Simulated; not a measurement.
Reactions of Al₂H₄S, SMILES `[AlH2][S][AlH2]`.

Calculated with an electronic-structure code (gas phase, PBE0-D4/def2-TZVP geometries, no zero-point term in ΔE). CCSD(T)/CBS is the MP2 limit (def2-TZVPP, def2-QZVPP) plus CCSD(T) − MP2 in def2-TZVPP, frozen cores. This one scheme is used for every species, atoms too. Functionals use def2-TZVPP. B3LYP here is the variant with VWN-RPA as its local correlation; programs differ in this. Open shells (•) are unrestricted, without spin–orbit coupling. Spin–orbit coupling would lower the free atoms: a little for Al, S. Elements past krypton have def2 core potentials. Bonds to Ga, Sn are less sure, by a few kJ/mol each and by 10 to 20 or more in all where they break to atoms, as the def2 sets lack core-valence functions. Scalar relativity is left out up to krypton. Each species was taken in one conformer, which may not be the lowest.

```json
{"reaction": "`[AlH2][S][AlH2]` + `[OH][GaH2]` → `[AlH2][O][GaH2]` + `[AlH2][SH]`", "CCSD(T)/CBS(def2) (kcal/mol)": "-6.7"}
{"reaction": "`[AlH2][S][AlH2]` + `[SH][SnH3]` → `[AlH2][S][SnH3]` + `[AlH2][SH]`", "CCSD(T)/CBS(def2) (kcal/mol)": "?"}
{"reaction": "`[AlH2][S][AlH2]` → 2 Al• + 4 H• + S•", "CCSD(T)/CBS(def2) (kcal/mol)": "445.2"}
{"reaction": "`[AlH2][S][AlH2]` + `CC1=CN1` → `CC1=[C]([AlH2])N1` + `[AlH2][SH]`", "CCSD(T)/CBS(def2) (kcal/mol)": "?"}
{"reaction": "`[AlH2][S][AlH2]` + `O[SiH](O)[SiH3]` → `O[SiH]([SiH3])[O][AlH2]` + `[AlH2][SH]`", "CCSD(T)/CBS(def2) (kcal/mol)": "-9.1"}
{"reaction": "`[AlH2][S][AlH2]` + `CC(=N)O` → `C/C(O)=[N]\\[AlH2]` + `[AlH2][SH]`", "CCSD(T)/CBS(def2) (kcal/mol)": "8.3"}
{"reaction": "`[AlH2][S][AlH2]` + `NBO` → `OB[NH][AlH2]` + `[AlH2][SH]`", "CCSD(T)/CBS(def2) (kcal/mol)": "9.1"}
{"reaction": "`[AlH2][S][AlH2]` + NH₃ → `[NH2][AlH2]` + `[AlH2][SH]`", "CCSD(T)/CBS(def2) (kcal/mol)": "6.4"}
{"reaction": "`[AlH2][S][AlH2]` + `NC[SiH2]N` → `NC[SiH2][NH][AlH2]` + `[AlH2][SH]`", "CCSD(T)/CBS(def2) (kcal/mol)": "?"}
{"reaction": "`[AlH2][S][AlH2]` + `N[SiH2][SiH3]` → `[AlH2][NH][SiH2][SiH3]` + `[AlH2][SH]`", "CCSD(T)/CBS(def2) (kcal/mol)": "3.5"}
```

Question: Fill in the missing values. (An estimate is asked.)

Answer: The calculation gave: `[AlH2][S][AlH2]` + `[SH][SnH3]` → `[AlH2][S][SnH3]` + `[AlH2][SH]`: -1.8 kcal/mol; `[AlH2][S][AlH2]` + `CC1=CN1` → `CC1=[C]([AlH2])N1` + `[AlH2][SH]`: +15.3 kcal/mol; `[AlH2][S][AlH2]` + `NC[SiH2]N` → `NC[SiH2][NH][AlH2]` + `[AlH2][SH]`: +4.5 kcal/mol.

Largest T1 diagnostic: 0.018, for Al•.

Wall-clock times of runs on species here (4 to 14 atoms): PBE0-D4/def2-TZVPP single point (20 runs), 0.46 to 11 s each on 2 to 4 threads; CCSD(T)/def2-QZVPP single point (7 runs), 4.3 to 77 s each on 2 threads, plus one NVIDIA H100 GPU for 4 of the runs; PBE0-D4/def2-TZVP relaxation (20 runs), 2.4 s to 3.1 min each on 2 to 4 threads, plus one NVIDIA H100 GPU for one of the runs; PBE0-D4/def2-TZVP vibrational analysis (14 runs), 7.5 s to 4.6 min each on 2 to 4 threads, plus one NVIDIA H100 GPU for one of the runs. They ran on various AMD EPYC, Arm Neoverse and Intel Xeon processors (where recorded). Some hosts and some GPUs were shared, so the times are rough. The program was a development build.
